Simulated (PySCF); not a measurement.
Isomers C$_{5}$H$_{13}$NOSi$_{2}$:

A. `C(C#C)[Si](C)(C)O[SiH2]N`
B. SMILES N[SiH2][Si@@H]1O[C@@H]2CC[C@H]1C2
C. `C=C[Si@H](NC)C(=C)O[SiH3]`

Spectrum 1. 13C{1H} NMR (computed): δ 78.8 (CH), 39.3 (CH2), 37.3 (CH2), 30.7 (CH), 26.9 (CH2).

Spectrum 2. 13C{1H} NMR (computed): δ 85.8 (C), 72.7 (CH), 8.8 (CH2), 0.3 (CH3).

Spectrum 3. 13C{1H} NMR (computed): δ 169.7 (C), 146.4 (CH), 146.0 (CH2), 106.6 (CH2), 30.7 (CH3).

All values are calculated (PySCF): geometry: GFN2-xTB, σ from GIAO-PBE0/pcSseg-1. In vacuum, single conformer, averaged over atoms made equivalent by symmetry, fast rotation or ring inversion, non-relativistic.

Scale: 13C (σ = 186.93 ppm) against TMS (reference shieldings calculated alike). Shifts are as computed. Against solution values, carbons near 30 ppm lie about +3 ppm off and those near 130 ppm about +5 ppm. Of 1211 compounds with measured shifts, 218 miss one by over three times the rms of a fit or turn the order of signals round; such compounds aren't used in these exercises.

**Question.** Which spectrum belongs to which compound?

**Answer.** 1–B, 2–A, 3–C.

- Spectrum 1 (B): 5 13C signals; δC 78.8 is an sp3 CH bonded to O; δC 39.3 is an sp3 CH2 in a ring.
- Spectrum 2 (A): 4 13C signals; δC 85.8 is an alkyne carbon; δC 72.7 is a terminal alkyne carbon.
- Spectrum 3 (C): 5 13C signals; δC 169.7 is an alkene carbon bearing oxygen; δC 146.4 is an alkene CH.

Cost: 3 timed runs behind this (PBE0/pcSseg-1 NMR shielding; inputs of 22 atoms) needed 36 to 88 s of wall time each, on one thread of Arm Neoverse N1 or Arm Neoverse V1 (where recorded). Some hosts were shared, so the times are rough.
